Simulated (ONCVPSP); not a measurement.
## Building the ONCV potential for polonium (LDA (Perdew-Zunger), fully relativistic).

| Property | Result |
| --- | --- |
| Element | Po (Z = 84) |
| Generator | ONCVPSP 4.0.1 |
| Type | optimised norm-conserving Vanderbilt (ONCV) |
| Functional | LDA (Perdew-Zunger) |
| Relativity | fully relativistic |
| Frozen core | [Kr] 4d10 4f14 |
| Valence charge | 24 |
| Reference configuration | 5s2 5p6 5d10 6s2 6p1 (charge +3) |
| Partial waves | 5s+6s: rc 1.50 bohr, ncon 4, nbas 8, qcut 9.2 1/bohr, 2 projectors; 5p+6p: rc 1.65 bohr, ncon 4, nbas 8, qcut 6.5 1/bohr, 2 projectors; 5d: rc 1.10 bohr, ncon 4, nbas 8, qcut 9.5 1/bohr, 2 projectors, debl 1.8 Ha |
| Local potential | polynomial inside 0.85 bohr (lpopt 5, dvloc0 3 Ha) |
| Core correction | Teter function, fcfact 5.75, rcfact 1.75 |

Open shells are filled in proportion to 2j + 1.

In the d channel the program set the typed energies aside and used -2.233, 0.250 Ha (j = l + 1/2; the other j can differ).

All-electron outer shells of the reference configuration (LDA (Perdew-Zunger), scalar-relativistic, ld1.x):

```json
{"shell": "4d", "level (eV)": "-488.16", "outermost node (bohr)": "0.18", "outermost maximum (bohr)": "0.38"}
{"shell": "4f", "level (eV)": "-202.87", "outermost node (bohr)": "–", "outermost maximum (bohr)": "0.34"}
{"shell": "5s", "level (eV)": "-201.37", "outermost node (bohr)": "0.43", "outermost maximum (bohr)": "0.76"}
{"shell": "5p", "level (eV)": "-135.47", "outermost node (bohr)": "0.47", "outermost maximum (bohr)": "0.83"}
{"shell": "5d", "level (eV)": "-62.27", "outermost node (bohr)": "0.50", "outermost maximum (bohr)": "0.99"}
{"shell": "6s", "level (eV)": "-44.09", "outermost node (bohr)": "0.95", "outermost maximum (bohr)": "1.74"}
{"shell": "6p", "level (eV)": "-30.38", "outermost node (bohr)": "1.10", "outermost maximum (bohr)": "2.10"}
```

Problem. Estimate the cutoffs (Ha) at which the residual kinetic energy of the hardest occupied pseudo-wave falls to 1 and 0.1 mHa per electron.

Solution. 31 Ha and 74 Ha.

Problem. Does the potential have ghost states?

Solution. Ghosts flagged at negative energy: s at -30.6 eV; no localised positive-energy state flagged. A true bound ghost makes a file unfit for plane-wave use.

Problem. Tests: 5s2 5p6 5d10 6s2 6p4; 5s2 5p6 5d10 6s2 6p3; 5s2 5p6 5d10 6s2 6p2; 5s2 5p6 5d10 6s2 6p3.5. Which has the largest error in its energy relative to the reference configuration, and how large is it?

Solution. 5s2 5p6 5d10 6s2 6p4, with -3.5 meV (all-electron minus pseudo) on -53.22 eV.

The ONCVPSP run behind this took 7.3 s (wall time) on one thread (processor not recorded).
